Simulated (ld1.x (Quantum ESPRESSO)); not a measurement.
# iron (Fe) TM semilocal: all-electron and pseudo phase curves

ld1.x (Quantum ESPRESSO) 7.5 input, shortened:

```
&input
   title='Fe', zed=26., rel=1, dft='PBESOL', iswitch=3,
   config='[Ar] 3d6 4s2 4p0'
 /
 &inputp
   pseudotype=1, tm=.true., lloc=0,
   nlcc=.false.
 /
3
4P  2  1   0.00   0.00  2.90  2.90  0.0
3D  3  2   6.00   0.00  1.20  1.20  0.0
4S  1  0   2.00   0.00  1.80  1.80  0.0
 &test
   configts(1)='3d6 4s2 4p0'
 /
```

The phase is arctan(r·u′/u) with u = r·R(r), unwrapped; energies in Ry, scanned from -3 to 5 Ry. A pole is an energy at which the radial function vanishes at the test radius. The pseudo phase is shifted by a multiple of π to meet the all-electron one at the reference energy, and phase errors are pseudo minus all-electron; the curves can meet again beyond the range given. Levels narrower than the energy grid can be missing from the lists of poles.

```
channel  radius (bohr)  reference energy (Ry)  poles, all-electron  poles, pseudo  unbroken range about the reference energy with phases within 0.05 rad  phase error 1 Ry above the reference energy (rad)
      s           3.15                  -0.39                 0.47     0.45, 4.01                                                              below 1.6                                             -0.006
      p           3.15                  -0.10                 1.24           1.19                                                              below 2.3                                             -0.007
      d           3.15                  -0.55          -0.50, 2.64    -0.50, 2.69                                                              below 4.2                                             +0.004
```

Phases in the d channel:

| E (Ry) | all-electron | pseudo |
| --- | --- | --- |
| -3.00 | 1.391 | 1.391 |
| -2.76 | 1.384 | 1.384 |
| -2.52 | 1.375 | 1.375 |
| -2.28 | 1.366 | 1.366 |
| -2.04 | 1.354 | 1.354 |
| -1.80 | 1.341 | 1.341 |
| -1.56 | 1.323 | 1.323 |
| -1.32 | 1.301 | 1.301 |
| -1.08 | 1.267 | 1.267 |
| -0.84 | 1.198 | 1.198 |
| -0.60 | 0.258 | 0.258 |
| -0.36 | -1.793 | -1.793 |
| -0.12 | -1.901 | -1.901 |
| 0.12 | -1.994 | -1.992 |
| 0.36 | -2.124 | -2.121 |
| 0.60 | -2.359 | -2.352 |
| 0.84 | -2.854 | -2.833 |
| 1.08 | -3.627 | -3.599 |
| 1.32 | -4.141 | -4.123 |
| 1.56 | -4.383 | -4.371 |
| 1.80 | -4.512 | -4.503 |
| 2.04 | -4.592 | -4.585 |
| 2.28 | -4.649 | -4.642 |
| 2.52 | -4.693 | -4.686 |
| 2.76 | -4.730 | -4.723 |
| 3.00 | -4.764 | -4.756 |
| 3.24 | -4.798 | -4.788 |
| 3.48 | -4.835 | -4.822 |
| 3.72 | -4.878 | -4.860 |
| 3.96 | -4.934 | -4.907 |
| 4.20 | -5.017 | -4.972 |
| 4.44 | -5.161 | -5.073 |
| 4.68 | -5.473 | -5.263 |
| 4.92 | -6.245 | -5.705 |

Cost: the calculation behind this took 2.7 s (wall time) on one thread (processor not recorded).
